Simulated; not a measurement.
The same path of CH5BFN + H2 (11 atoms, charge 0, multiplicity 1) was run twice with different band settings. Lost on the way: H10–H11. Made: B1–H10, N2–H11.

The calculation used an electronic-structure code, RKS PBE-D4/def2-SVP.

Relaxed end points:

```xyz
11
Properties=species:S:1:pos:R:3
B 0.130 -0.555 0.208
N 0.020 -0.240 1.577
H -0.814 -0.453 2.125
H 0.771 0.196 2.109
C 1.397 -0.231 -0.672
H 1.764 -1.148 -1.179
H 1.120 0.479 -1.482
H 2.240 0.213 -0.106
F -0.941 -1.156 -0.373
H -0.345 3.106 0.935
H -0.321 2.342 1.031
```

```xyz
11
Properties=species:S:1:pos:R:3
B 0.019 0.624 -0.020
N -0.037 0.288 1.628
H -0.038 -0.733 1.783
H 0.769 0.689 2.128
C 1.343 -0.092 -0.588
H 1.334 -1.197 -0.446
H 1.419 0.081 -1.683
H 2.287 0.298 -0.148
F -1.191 0.059 -0.473
H 0.018 1.866 -0.047
H -0.900 0.672 2.039
```

Common settings: movable images 5; climbing image yes; optimiser quadratic models (default); start path through a guess of the saddle point; force threshold 0.05 eV/Å; iteration limit 60; end points relaxed.

| run | spring |
| --- | --- |
| 1 | 5.0 eV/Å² |
| 2 | 50.0 eV/Å² |

Task: What does each run give, and how far can it be trusted?

Result: Run 1: converged after 13 iterations, highest image 1.583 eV above the first end. Beside the main top the profile has a ripple of under 15 meV (maxima at images 3, 5), which may be a very shallow well or noise. Neighbouring images differ by up to 1.3 eV, so the band resolves the path poorly. A vibrational analysis at the climbing image gives one clearly imaginary mode, 1219i cm⁻¹: a first-order saddle point.
Run 2: converged after 12 iterations, highest image 1.584 eV above the first end. Neighbouring images differ by up to 1.3 eV, so the band resolves the path poorly. Another band between the same ends (5 images) ends at a top of the same energy, where a vibrational analysis finds 1 clearly imaginary mode.
The orbitals stay closed-shell, which can raise the energy where a bond breaks towards radicals; this wasn't checked here.

Wall-clock times: PBE-D4/def2-SVP relaxation (2 runs, 11 atoms), 30 to 37 s each; PBE-D4/def2-SVP vibrational analysis, 62 s; PBE-D4/def2-SVP path search (2 runs, 11 atoms), 93 s to 1.7 min each. They ran on 2 threads of Arm Neoverse V1. Launch command: `dft run input.yaml --threads 2 --pin off --max-ram 3072MiB --backend cpu --events-out ev --progress --plain --runs-dir out`. Each time covers all that its run computed. The hosts were shared with other jobs. The program was a development build.
